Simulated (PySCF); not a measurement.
# EPR parameters of C5H9S2

C5H9S2 (doublet state).
Geometry (GFN2-xTB, Å), atoms numbered from 1 in this order:
```
atom  x, y, z in Å
C1    -1.4826   -1.7534   -0.0321
C2    -0.4035   -0.7369   -0.1388
C3    -0.7603    0.6705   -0.4929
C4     0.0936    1.7224    0.2128
S5     1.8283    1.6618   -0.3398
C6     2.1999    0.0212    0.3054
S7     1.1929   -1.3221   -0.4402
H8    -2.2173   -1.4437    0.7135
H9    -2.0170   -1.8824   -0.9793
H10   -1.0693   -2.7165    0.2569
H11   -1.8066    0.8379   -0.2221
H12   -0.6653    0.8319   -1.5762
H13   -0.2530    2.7266   -0.0263
H14    0.0826    1.5826    1.2951
H15    2.0331    0.0120    1.3814
H16    3.2369   -0.2028    0.0713
```

The hyperfine couplings belong to this conformer and change with its torsions.

The species is `C[C]1CCSCS1` [radical].

Method used: UKS B3LYP, pcH-1 on C H S, non-relativistic, mean-field spin-orbit, GIAO (PySCF 2.14.0). Geometry: GFN2-xTB, one conformer, isolated molecule. A GFN2-xTB geometry isn't a minimum of the functional, and hyperfine couplings can be far from their values at a DFT geometry. Stability of the SCF solution: not tested.

```
g1, g2, g3      : 2.00125, 2.00318, 2.00620
g_iso           : 2.00354
Form of g       : rhombic: the two nearest values differ by 39 % of g3 − g1
⟨S²⟩            : 0.7547 (exact 0.7500)
Total energy    : -992.31027 Eh
Basis functions : 285
```

Hyperfine couplings atom by atom, in G; T1 to T3 are the principal values of the dipolar part; ρ(0) is the spin density at the nucleus (MHz turned into gauss with g_iso; 10 G = 1 mT):

```tsv
atom	isotope	a_iso	of which spin–orbit	T1	T2	T3	Mulliken spin population	ρ(0) (bohr⁻³)
C1	13C	-10.5	0.0	-0.7	0.0	0.7	-0.07	-0.0261
C2	13C	43.0	0.1	-25.6	-25.3	50.9	0.83	0.1070
C3	13C	-5.1	0.0	-0.8	-0.5	1.3	-0.06	-0.0127
C4	13C	13.8	0.0	-0.9	-0.7	1.6	0.02	0.0344
S5	33S	2.0	0.0	-0.2	0.0	0.2	0.00	0.0161
C6	13C	7.8	0.0	-1.3	-1.0	2.3	0.02	0.0194
S7	33S	1.2	-0.1	-6.0	-4.7	10.7	0.11	0.0102
H8	1H	25.8	0.0	-1.6	-1.5	3.1	0.03	0.0162
H9	1H	38.6	0.0	-1.5	-1.1	2.6	0.05	0.0242
H10	1H	2.1	0.0	-1.5	-1.3	2.8	0.00	0.0013
H11	1H	1.1	0.0	-1.8	-1.3	3.1	0.00	0.0007
H12	1H	31.4	0.0	-1.5	-1.1	2.6	0.05	0.0197
H13	1H	-0.3	0.0	-0.7	-0.7	1.3	0.00	-0.0002
H14	1H	-0.8	0.0	-1.5	-0.7	2.2	0.01	-0.0005
H15	1H	2.4	0.0	-1.2	-0.6	1.8	0.01	0.0015
H16	1H	-0.4	0.0	-1.0	-0.6	1.6	0.00	-0.0003
```

The Mulliken spin populations are largest on C2 (+0.83), S7 (+0.11) and C1 (-0.07). C2 is the only atom above +0.15. The positive populations add up to 1.13 and the negative ones to -0.13, together 2S = 1. The angles at C2 add up to 356.0°, so it is nearly planar.

Under fast tumbling the dipolar parts average out, and these isotropic splittings remain: 3 × 1H (H8/H9/H10, I = 1/2, 4 lines) with 2.22 mT, 2 × 1H (H11/H12, I = 1/2, 3 lines) with 1.63 mT, 2 × 1H (H15/H16, I = 1/2, 3 lines) with 0.10 mT and 2 × 1H (H13/H14, I = 1/2, 3 lines) with 0.05 mT.

Class means assume fast exchange of nuclei equivalent by connectivity; if that motion is slow, each nucleus keeps its own coupling. The three 1H nuclei of mean +62.2 MHz run from 5.9 to 108.3 MHz in the frozen geometry. The 1H value of +45.6 MHz is a mean of couplings from 3.1 to 88.1 MHz in this one geometry, not an average over conformers. The 1H value of +2.8 MHz is a mean of couplings from -1.2 to 6.7 MHz in this one geometry, not an average over conformers.

The 33S coupling of S5 (5.5 MHz) shows only in satellite lines or after enrichment, since that isotope makes up about 0.76 % of natural sulfur.

The 13C coupling of C2 (120.5 MHz) shows only in satellite lines or after enrichment, since that isotope makes up about 1.07 % of natural carbon.

Examples of negative spin density at the nucleus (bohr⁻³): C1 (-0.0261) and C3 (-0.0127).

The PySCF run behind this (16 atoms in its input) took 1.9 min of wall time on one thread of Arm Neoverse V1, with a peak memory of 0.97 GiB. The host was shared with other jobs.
